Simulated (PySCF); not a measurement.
PySCF input file for F₂S, SMILES S(F)F, B3LYP/def2-TZVPD. Geometry: ωB97X-D3(BJ)/def2-TZVP.

```python
import numpy as np
from pyscf import gto, scf, dft, lo
from pyscf.data import radii
from pyscf.prop.polarizability import rks as pol

mol = gto.M(
    atom='''
    F     0.00000000   -1.20732780    0.48970256
    S     0.00000000   -0.00000000   -0.55091538
    F     0.00000000    1.20732780    0.48970256
    ''',
    basis='def2-TZVPD',
    charge=0,
    spin=0,
    symmetry=True,
    max_memory=1600,
    verbose=4,
)
mf = dft.RKS(mol, xc='b3lyp').density_fit(auxbasis='def2-universal-jkfit')
mf.grids.level = 3
mf.conv_tol = 1e-10
mf.max_cycle = 100
mf.kernel()
mf.analyze()

# [left out here: the lines that compute and print the populations, bond orders and multipoles]
```

Log of the run:

```
PySCF version 2.14.0

[INPUT] verbose = 4
[INPUT] num. atoms = 3
[INPUT] num. electrons = 34
[INPUT] charge = 0
[INPUT] spin (= nelec alpha-beta = 2S) = 0
[INPUT] symmetry True subgroup None
[INPUT] Mole.unit = angstrom
[INPUT] Symbol           X                Y                Z      unit          X                Y                Z       unit  Magmom
[INPUT]  1 F      0.000000000000  -1.207327800000   0.489702560000 AA    0.000000000000  -2.281518884574   0.925403720898 Bohr   0.0
[INPUT]  2 S      0.000000000000   0.000000000000  -0.550915380000 AA    0.000000000000   0.000000000000  -1.041079186011 Bohr   0.0
[INPUT]  3 F      0.000000000000   1.207327800000   0.489702560000 AA    0.000000000000   2.281518884574   0.925403720898 Bohr   0.0

nuclear repulsion = 113.367600431817
point group symmetry = C2v
symmetry origin: [0.00000000e+00 0.00000000e+00 1.04491579e-16]
symmetry axis x: [-1. -0. -0.]
symmetry axis y: [0. 1. 0.]
symmetry axis z: [0. 0. 1.]
num. orbitals of irrep A1 = 47
num. orbitals of irrep A2 = 17
num. orbitals of irrep B1 = 24
num. orbitals of irrep B2 = 38
number of shells = 44
number of NR pGTOs = 182
number of NR cGTOs = 126
basis = def2-TZVPD
ecp = {}


[settings echo left out]
init E= -598.283715635939
HOMO (B1) = -0.232679083202328  LUMO (B2) = -0.0980020135601798  gap/eV = 3.66475
cycle= 1 E= -597.885498233688  delta_E= 0.398  |g|= 0.652  |ddm|= 1.46
HOMO (B1) = -0.267252641623323  LUMO (B2) = -0.0979609886319928  gap/eV = 4.60666
cycle= 2 E= -597.718483754502  delta_E= 0.167  |g|= 1.23  |ddm|= 0.82
HOMO (B1) = -0.26298190345485  LUMO (B2) = -0.0830663601801405  gap/eV = 4.89575
cycle= 3 E= -597.949703330452  delta_E= -0.231  |g|= 0.0663  |ddm|= 0.537
HOMO (B1) = -0.257902999926138  LUMO (B2) = -0.0788362490358026  gap/eV = 4.87265
cycle= 4 E= -597.950438652876  delta_E= -0.000735  |g|= 0.0192  |ddm|= 0.0526
HOMO (B1) = -0.260716491233724  LUMO (B2) = -0.0801118203059303  gap/eV = 4.91450
[...]
MO #11 (B2 #4), energy= -0.581104564818503 occ= 2
MO #12 (A1 #7), energy= -0.537035786108405 occ= 2
MO #13 (B1 #2), energy= -0.520891604661671 occ= 2
MO #14 (A2 #1), energy= -0.474991582445441 occ= 2
MO #15 (B2 #5), energy= -0.46080882839993 occ= 2
MO #16 (A1 #8), energy= -0.443331896524775 occ= 2
MO #17 (B1 #3), energy= -0.260276672564983 occ= 2
MO #18 (B2 #6), energy= -0.0797704861186368 occ= 0
MO #19 (A1 #9), energy= -0.0450094796258682 occ= 0
MO #20 (A1 #10), energy= 0.014972734464243 occ= 0
MO #21 (B1 #4), energy= 0.0349660850514262 occ= 0
MO #22 (B2 #7), energy= 0.0446223339256271 occ= 0
MO #23 (A1 #11), energy= 0.0486868379780139 occ= 0
MO #24 (B2 #8), energy= 0.0990919985172987 occ= 0
MO #25 (A1 #12), energy= 0.115370866011786 occ= 0
MO #26 (A1 #13), energy= 0.117583877069592 occ= 0
MO #27 (A2 #2), energy= 0.123218951571373 occ= 0
MO #28 (B1 #5), energy= 0.128045233496401 occ= 0
MO #29 (B2 #9), energy= 0.176157527867144 occ= 0
MO #30 (B1 #6), energy= 0.181749034758528 occ= 0
MO #31 (A2 #3), energy= 0.200316259392998 occ= 0
MO #32 (A1 #14), energy= 0.206026840166575 occ= 0
MO #33 (A1 #15), energy= 0.22035569132213 occ= 0
MO #34 (B2 #10), energy= 0.240306783669787 occ= 0
MO #35 (A1 #16), energy= 0.262662823565481 occ= 0
MO #36 (B2 #11), energy= 0.287199002344327 occ= 0
MO #37 (B1 #7), energy= 0.383330232872204 occ= 0
MO #38 (A1 #17), energy= 0.385115040160991 occ= 0
MO #39 (B2 #12), energy= 0.420975213345173 occ= 0
MO #40 (B1 #8), energy= 0.428311253195771 occ= 0
MO #41 (A1 #18), energy= 0.435848343406596 occ= 0
MO #42 (A2 #4), energy= 0.453091835287439 occ= 0
MO #43 (B1 #9), energy= 0.47413543636881 occ= 0
MO #44 (A1 #19), energy= 0.480241787044332 occ= 0
MO #45 (A1 #20), energy= 0.505527696736384 occ= 0
MO #46 (B2 #13), energy= 0.562230455863865 occ= 0
MO #47 (A1 #21), energy= 0.614715184088745 occ= 0
MO #48 (A2 #5), energy= 0.621882337841189 occ= 0
MO #49 (B2 #14), energy= 0.626173545041318 occ= 0
MO #50 (A2 #6), energy= 0.628990113860124 occ= 0
MO #51 (B1 #10), energy= 0.640586389928027 occ= 0
MO #52 (A1 #22), energy= 0.673339459233937 occ= 0
MO #53 (B2 #15), energy= 0.688490527790979 occ= 0
MO #54 (B2 #16), energy= 0.733896014642806 occ= 0
MO #55 (B1 #11), energy= 0.853650975047104 occ= 0
MO #56 (A2 #7), energy= 0.864203594293619 occ= 0
MO #57 (A1 #23), energy= 0.879652870865388 occ= 0
MO #58 (A1 #24), energy= 0.932740588894257 occ= 0
MO #59 (B2 #17), energy= 0.987497831940495 occ= 0
MO #60 (A1 #25), energy= 1.01844125654183 occ= 0
MO #61 (B2 #18), energy= 1.03814073325368 occ= 0
MO #62 (A1 #26), energy= 1.15619992043163 occ= 0
MO #63 (B2 #19), energy= 1.23814810719267 occ= 0
MO #64 (B2 #20), energy= 1.50747642780374 occ= 0
MO #65 (A2 #8), energy= 1.51382047272934 occ= 0
MO #66 (A1 #27), energy= 1.5146925167281 occ= 0
MO #67 (B1 #12), energy= 1.52683540016547 occ= 0
MO #68 (A1 #28), energy= 1.56006222512389 occ= 0
MO #69 (B1 #13), energy= 1.64157419297038 occ= 0
MO #70 (B2 #21), energy= 1.69348870292784 occ= 0
MO #71 (B1 #14), energy= 1.75360147296024 occ= 0
MO #72 (A1 #29), energy= 1.77831693026089 occ= 0
MO #73 (A2 #9), energy= 1.77928840359422 occ= 0
MO #74 (B1 #15), energy= 1.85998099871011 occ= 0
MO #75 (A1 #30), energy= 1.9117750661384 occ= 0
MO #76 (B2 #22), energy= 1.92454941744443 occ= 0
MO #77 (B2 #23), energy= 2.21789464675196 occ= 0
MO #78 (A2 #10), energy= 2.22123324757393 occ= 0
MO #79 (A1 #31), energy= 2.22757335843794 occ= 0
MO #80 (B1 #16), energy= 2.24093512848817 occ= 0
MO #81 (A1 #32), energy= 2.32612685868379 occ= 0
MO #82 (B2 #24), energy= 2.43964992705737 occ= 0
MO #83 (B1 #17), energy= 2.54195473381313 occ= 0
MO #84 (B2 #25), energy= 2.5526103587194 occ= 0
MO #85 (A2 #11), energy= 2.59072110792777 occ= 0
MO #86 (A1 #33), energy= 2.67963154193851 occ= 0
MO #87 (A1 #34), energy= 2.88821153163065 occ= 0
MO #88 (B2 #26), energy= 3.05053202969001 occ= 0
MO #89 (B1 #18), energy= 3.30502306205528 occ= 0
MO #90 (A2 #12), energy= 3.32014112078576 occ= 0
MO #91 (B2 #27), energy= 3.42294332628902 occ= 0
MO #92 (A1 #35), energy= 3.43038177449568 occ= 0
MO #93 (A1 #36), energy= 3.78584780291413 occ= 0
MO #94 (B2 #28), energy= 3.87258744769019 occ= 0
MO #95 (A1 #37), energy= 4.13659626543136 occ= 0
MO #96 (B2 #29), energy= 4.3536314236199 occ= 0
MO #97 (A2 #13), energy= 6.7916960553921 occ= 0
MO #98 (B2 #30), energy= 6.81438818703971 occ= 0
MO #99 (A1 #38), energy= 6.81497180160902 occ= 0
MO #100 (A2 #14), energy= 6.81635154297273 occ= 0
MO #101 (B1 #19), energy= 6.8164483968821 occ= 0
MO #102 (A1 #39), energy= 6.82526996591 occ= 0
MO #103 (B2 #31), energy= 6.83066596325735 occ= 0
MO #104 (B1 #20), energy= 6.84998565080919 occ= 0
MO #105 (A1 #40), energy= 6.89675412528329 occ= 0
MO #106 (B2 #32), energy= 6.92199423990229 occ= 0
MO #107 (B1 #21), energy= 6.95067062740262 occ= 0
MO #108 (A2 #15), energy= 6.98758155057315 occ= 0
MO #109 (A1 #41), energy= 7.00811154733072 occ= 0
MO #110 (B2 #33), energy= 7.01442931621526 occ= 0
MO #111 (B1 #22), energy= 8.3918961108693 occ= 0
MO #112 (B2 #34), energy= 8.39444682748825 occ= 0
MO #113 (A2 #16), energy= 8.39591634389002 occ= 0
MO #114 (A1 #42), energy= 8.40219463840294 occ= 0
MO #115 (B2 #35), energy= 8.49469246338557 occ= 0
MO #116 (B1 #23), energy= 8.53176191673279 occ= 0
MO #117 (A2 #17), energy= 8.54374616377049 occ= 0
MO #118 (A1 #43), energy= 8.64490529083306 occ= 0
MO #119 (A1 #44), energy= 8.74720063153766 occ= 0
MO #120 (B1 #24), energy= 8.79368369419028 occ= 0
MO #121 (B2 #36), energy= 8.90835290294415 occ= 0
MO #122 (A1 #45), energy= 9.25667086665801 occ= 0
MO #123 (B2 #37), energy= 9.40222218037588 occ= 0
MO #124 (A1 #46), energy= 19.2242539919114 occ= 0
MO #125 (A1 #47), energy= 56.917163270524 occ= 0
MO #126 (B2 #38), energy= 56.9932303040698 occ= 0
 ** Mulliken pop on meta-lowdin orthogonal AOs  **
 ** Mulliken pop  **
pop of  0 F 1s            1.99996
pop of  0 F 2s            1.89186
pop of  0 F 3s            0.00380
pop of  0 F 4s            0.00194
pop of  0 F 5s            0.00093
pop of  0 F 6s            0.00038
pop of  0 F 2px           1.97985
pop of  0 F 2py           1.71462
pop of  0 F 2pz           1.76109
pop of  0 F 3px           0.00311
pop of  0 F 3py           0.00201
pop of  0 F 3pz           0.00147
pop of  0 F 4px           0.00074
pop of  0 F 4py           0.00109
pop of  0 F 4pz           0.00116
pop of  0 F 5px           0.00105
pop of  0 F 5py           0.00056
pop of  0 F 5pz           0.00072
pop of  0 F 3dxy          0.00133
pop of  0 F 3dyz          0.00468
pop of  0 F 3dz^2         0.00214
pop of  0 F 3dxz          0.00110
pop of  0 F 3dx2-y2       0.00232
pop of  0 F 4dxy          0.00030
pop of  0 F 4dyz          0.00125
pop of  0 F 4dz^2         0.00079
pop of  0 F 4dxz          0.00037
pop of  0 F 4dx2-y2       0.00075
pop of  0 F 5dxy          0.00002
pop of  0 F 5dyz          0.00021
pop of  0 F 5dz^2         0.00027
pop of  0 F 5dxz          0.00022
pop of  0 F 5dx2-y2       0.00020
pop of  0 F 4f-3          0.00006
pop of  0 F 4f-2          0.00006
pop of  0 F 4f-1          0.00014
pop of  0 F 4f+0          0.00006
pop of  0 F 4f+1          0.00001
pop of  0 F 4f+2          0.00017
pop of  0 F 4f+3          0.00004
pop of  1 S 1s            1.99999
pop of  1 S 2s            1.99970
pop of  1 S 3s            1.79548
pop of  1 S 4s            0.01168
pop of  1 S 5s            0.00026
pop of  1 S 6s            0.00025
pop of  1 S 2px           1.99994
pop of  1 S 2py           1.99977
pop of  1 S 2pz           1.99981
pop of  1 S 3px           1.98987
pop of  1 S 3py           0.50530
pop of  1 S 3pz           0.82006
pop of  1 S 4px           0.00509
pop of  1 S 4py           0.01281
pop of  1 S 4pz           0.00916
pop of  1 S 5px           0.00008
pop of  1 S 5py           0.00381
pop of  1 S 5pz           0.00130
pop of  1 S 6px           0.00017
pop of  1 S 6py           0.00001
pop of  1 S 6pz           0.00005
pop of  1 S 7px           0.00003
pop of  1 S 7py           0.00002
pop of  1 S 7pz           0.00002
pop of  1 S 3dxy          0.01188
pop of  1 S 3dyz          0.01541
pop of  1 S 3dz^2         0.01407
pop of  1 S 3dxz          0.01245
pop of  1 S 3dx2-y2       0.01409
pop of  1 S 4dxy          0.00035
pop of  1 S 4dyz          0.00213
pop of  1 S 4dz^2         0.00050
pop of  1 S 4dxz          0.00117
pop of  1 S 4dx2-y2       0.00061
pop of  1 S 5dxy          0.00003
pop of  1 S 5dyz          0.00108
pop of  1 S 5dz^2         0.00006
pop of  1 S 5dxz          0.00079
pop of  1 S 5dx2-y2       0.00019
pop of  1 S 4f-3          0.00063
pop of  1 S 4f-2          0.00091
pop of  1 S 4f-1          0.00102
pop of  1 S 4f+0          0.00044
pop of  1 S 4f+1          0.00021
pop of  1 S 4f+2          0.00108
pop of  1 S 4f+3          0.00066
pop of  2 F 1s            1.99996
pop of  2 F 2s            1.89186
pop of  2 F 3s            0.00380
pop of  2 F 4s            0.00194
pop of  2 F 5s            0.00093
pop of  2 F 6s            0.00038
pop of  2 F 2px           1.97985
pop of  2 F 2py           1.71462
pop of  2 F 2pz           1.76109
pop of  2 F 3px           0.00311
pop of  2 F 3py           0.00201
pop of  2 F 3pz           0.00147
pop of  2 F 4px           0.00074
pop of  2 F 4py           0.00109
pop of  2 F 4pz           0.00116
pop of  2 F 5px           0.00105
pop of  2 F 5py           0.00056
pop of  2 F 5pz           0.00072
pop of  2 F 3dxy          0.00133
pop of  2 F 3dyz          0.00468
pop of  2 F 3dz^2         0.00214
pop of  2 F 3dxz          0.00110
pop of  2 F 3dx2-y2       0.00232
pop of  2 F 4dxy          0.00030
pop of  2 F 4dyz          0.00125
pop of  2 F 4dz^2         0.00079
pop of  2 F 4dxz          0.00037
pop of  2 F 4dx2-y2       0.00075
pop of  2 F 5dxy          0.00002
pop of  2 F 5dyz          0.00021
pop of  2 F 5dz^2         0.00027
pop of  2 F 5dxz          0.00022
pop of  2 F 5dx2-y2       0.00020
pop of  2 F 4f-3          0.00006
pop of  2 F 4f-2          0.00006
pop of  2 F 4f-1          0.00014
pop of  2 F 4f+0          0.00006
pop of  2 F 4f+1          0.00001
pop of  2 F 4f+2          0.00017
pop of  2 F 4f+3          0.00004
 [note: PySCF takes these on meta-Lowdin orbitals]
 ** Mulliken atomic charges  **
charge of    0F =     -0.38279
charge of    1S =      0.76557
charge of    2F =     -0.38279
Dipole moment(X, Y, Z, Debye):  0.00000, -0.00000, -1.03361
Mulliken charges [-0.1945  0.389  -0.1945] spin [0. 0. 0.]
lowdin charges [-0.4467  0.8934 -0.4467] spin [0. 0. 0.]
meta_lowdin charges [-0.3828  0.7656 -0.3828] spin [0. 0. 0.]
IAO charges [-0.4243  0.8486 -0.4243] spin [0. 0. 0.]
bond order F1-S2: Mayer 0.995, Wiberg (Lowdin) 2.299
bond order F1-F3: Mayer 0.025, Wiberg (Lowdin) 0.376
bond order S2-F3: Mayer 0.995, Wiberg (Lowdin) 2.299
dipole / D [ 0.      0.     -1.0336] traceless quadrupole (Buckingham) / D A [[-1.1962  0.      0.    ]
 [ 0.     -0.4103 -0.    ]
 [ 0.     -0.      1.6065]]
ESP charges [-0.0924  0.1848 -0.0924]
Isotropic polarizability 24.2326042293
Polarizability anisotropy 3.46203285362
```

Self-consistency was reached.
